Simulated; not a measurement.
One geometry of CH7AlBFGe (`C[B]([GeH3])[AlH][F]`), several functionals.

```yaml
crystal:
  periodic: [false, false, false]
  atoms:
    - {symbol: C, position_ang: [-0.917507, 0.149462, 1.464388]}
    - {symbol: B, position_ang: [-0.173618, -0.138510, 0.128193]}
    - {symbol: Ge, position_ang: [1.410924, 1.102020, -0.376899]}
    - {symbol: Al, position_ang: [-0.709367, -1.639560, -1.278651]}
    - {symbol: F, position_ang: [0.111419, -3.078651, -1.207842]}
    - {symbol: H, position_ang: [-0.343172, 0.681372, 2.227514]}
    - {symbol: H, position_ang: [-1.696059, 0.864494, 1.134129]}
    - {symbol: H, position_ang: [-1.456732, -0.684342, 1.918588]}
    - {symbol: H, position_ang: [1.453717, 2.418836, 0.427052]}
    - {symbol: H, position_ang: [1.456725, 1.459059, -1.877190]}
    - {symbol: H, position_ang: [2.715369, 0.331622, -0.075413]}
    - {symbol: H, position_ang: [-1.774898, -1.521000, -2.450069]}
basis:
  gaussian: {orbitals: def2-TZVPP}
hamiltonian: {xc: {name: revPBE}, dispersion: d4}
output: {orbitals: {seedname: orbitals}}
```

```sh
$ dft run in.yaml --threads 4 --pin off --events-out ev --progress --plain --max-ram 10444MiB
```

Shortened log:

```
Functional definition: revPBE
1545 factors; their error is unknown
mean field evaluation 1: about -67643.5777 eV, gradient 7.6e1 eV
mean field evaluation 2: about -67612.5262 eV, gradient 1.4e2 eV
mean field evaluation 4: about -67654.9402 eV, gradient 1.3e1 eV
mean field evaluation 8: about -67655.2243 eV, gradient 2.9e-1 eV
mean field evaluation 16: about -67655.1976 eV, gradient 1.5e-4 eV
mean field -67655.19755363 eV, -2486.2826517561 hartree, gradient 3.3e-5 eV, S^2 0.000000; 0 other end points of the search recorded, 0 dependent functions left out
reference -67655.19762227 eV, -2486.2826542784 hartree; 36, 36 occupied and 245, 245 virtual orbitals, 1545 factors
Total energy: -67655.84850884 eV, -2486.3065739188 hartree
```

Run time 3.4 s (4 threads of an Arm Neoverse V1 on a shared host); peak host memory 0.4 GiB.

With the line `hamiltonian: {xc: {name: B3LYP}, dispersion: d4}` and forces (abridged; 8.5 s):

```
Functional definition: B3LYP
mean field evaluation 16: about -67664.8472 eV, gradient 8.6e-5 eV
mean field -67664.84724946 eV, -2486.6372715369 hartree, gradient 3.0e-5 eV, S^2 0.000000
Total energy: -67665.24041345 eV, -2486.6517200469 hartree
Atom 0 force    -0.059602     0.035833     0.036675 eV/Å
Atom 1 force    -0.034252    -0.090215    -0.047625 eV/Å
Atom 2 force     0.052113     0.042388    -0.008240 eV/Å
Atom 3 force    -0.139632     0.129470    -0.054335 eV/Å
Atom 4 force     0.073238    -0.118691     0.007728 eV/Å
Atom 5 force    -0.032608    -0.036773    -0.022287 eV/Å
Atom 6 force     0.015738    -0.022293     0.036814 eV/Å
Atom 7 force     0.032697     0.041933    -0.007686 eV/Å
Atom 8 force     0.007439     0.013301     0.001719 eV/Å
Atom 9 force     0.006261     0.005101    -0.009260 eV/Å
Atom 10 force     0.017820     0.002802    -0.000430 eV/Å
Atom 11 force     0.060789    -0.002857     0.066928 eV/Å
Dipole moment:    -0.300836     0.303603     0.274272 e Å
```

The same input with `hamiltonian: {xc: hse06, dispersion: d4}` (abridged; 6.5 s):

```
Functional definition: HSE06
mean field evaluation 16: about -67646.8518 eV, gradient 4.7e-5 eV
mean field -67646.85179823 eV, -2485.9759509021 hartree, gradient 4.7e-5 eV, S^2 0.000000
Total energy: -67647.04928925 eV, -2485.9832085630 hartree
```

Changing it to `hamiltonian: {xc: {name: wB97X-V}}` (abridged; 14 s):

```
Functional definition: wB97X-V
mean field evaluation 16: about -67654.9775 eV, gradient 2.7e-4 eV
mean field -67654.97749862 eV, -2486.2745648833 hartree, gradient 1.6e-5 eV, S^2 0.000000
Total energy: -67654.97749600 eV, -2486.2745647871 hartree
```

With the line `hamiltonian: {xc: {name: PBE-QIDH}}` (abridged; 11 s):

```
Functional definition: PBE-QIDH
mean field evaluation 16: about -67626.5656 eV, gradient 3.1e-4 eV
mean field -67626.56563199 eV, -2485.2304480430 hartree, gradient 3.2e-6 eV, S^2 0.000000
17 core orbitals not correlated: weight in the atoms' cores, before any rotation towards them, 1.000 or more for the frozen orbitals, at most 0.000 for the correlated occupied ones
second order -26.46190518 eV of doubles, -0.00000000 eV of singles
Total energy: -67635.38628340 eV, -2485.5546010037 hartree
```

The same input with `hamiltonian: {xc: {name: LC-wPBE}}` (abridged; 4.4 s):

```
Functional definition: LC-wPBE
mean field evaluation 16: about -67650.2055 eV, gradient 2.0e-4 eV
mean field -67650.20548135 eV, -2486.0991964833 hartree, gradient 4.1e-5 eV, S^2 0.000000
Total energy: -67650.20548136 eV, -2486.0991964837 hartree
```

B3LYP takes the VWN-RPA correlation (the form of Gaussian; ORCA's B3LYP/G).

HSE06 is the plane-wave form, built on full-range PBE exchange.
